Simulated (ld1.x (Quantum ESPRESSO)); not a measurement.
**Ti (Z = 22): TM pseudisation with PBEsol, scalar-relativistic reference atom.**

| Quantity | Value |
| --- | --- |
| Element | titanium |
| Generator | ld1.x (Quantum ESPRESSO) 7.5 |
| Type | norm-conserving Troullier–Martins (Kleinman–Bylander form) |
| Functional | PBEsol |
| Relativity | scalar-relativistic |
| Frozen core | [Ne] |
| Valence charge | 12 |
| Reference configuration | 3s2 3p6 3d2 4s2 4p0 |
| Partial waves | 3s (bound): rc 1.20 bohr; 3p (bound): rc 1.40 bohr; 3d (bound): rc 1.30 bohr |
| Local potential | all-electron potential smoothed inside 1.66 bohr (lloc = -1) |
| Core correction | a·sin(br)/r model core inside 1.00 bohr |

Occupied shells without a wave of their own: 4s. They enter only through the test configuration that unscreens the potential, and ld1.x also counts them in the model core charge.

All-electron outer shells of the reference configuration (PBEsol, scalar-relativistic, ld1.x):

```json
{"shell": "2s", "level (eV)": "-536.23", "outermost node (bohr)": "0.09", "outermost maximum (bohr)": "0.27"}
{"shell": "2p", "level (eV)": "-443.92", "outermost node (bohr)": "–", "outermost maximum (bohr)": "0.22"}
{"shell": "3s", "level (eV)": "-62.45", "outermost node (bohr)": "0.40", "outermost maximum (bohr)": "0.87"}
{"shell": "3p", "level (eV)": "-38.77", "outermost node (bohr)": "0.37", "outermost maximum (bohr)": "0.90"}
{"shell": "4s", "level (eV)": "-4.48", "outermost node (bohr)": "1.24", "outermost maximum (bohr)": "2.92"}
{"shell": "3d", "level (eV)": "-4.27", "outermost node (bohr)": "–", "outermost maximum (bohr)": "0.98"}
{"shell": "4p", "level (eV)": "-1.45", "outermost node (bohr)": "1.39", "outermost maximum (bohr)": "3.80"}
```

What the tests gave:

| Quantity | Value |
| --- | --- |
| Cutoffs needed | 100 Ry and 160 Ry (the cutoffs (Ry, on a coarse ladder) from which the occupation-weighted sum of valence levels, in a spherical-Bessel basis at the reference potential, stays within 10 and 1 mRy of its value at 400 Ry) |
| Ghost test | no extra level below or beside the all-electron valence levels (s, p, d, f tested) (spherical-Bessel basis up to 400 Ry, 20 bohr box) |
| Largest excitation error | +515 meV (all-electron minus pseudo) for 3s2 3p6 3d0 4s0 4p0, out of 7 test configurations |

ld1.x takes every shell without a wave as core, so the model core holds the 4s electrons as well and exchange and correlation see them twice. This cancels in the reference configuration, but the file is broken for other ones, and its errors say nothing about a proper core correction.

Generation and tests took about 1.8 s on one core of a shared server CPU.
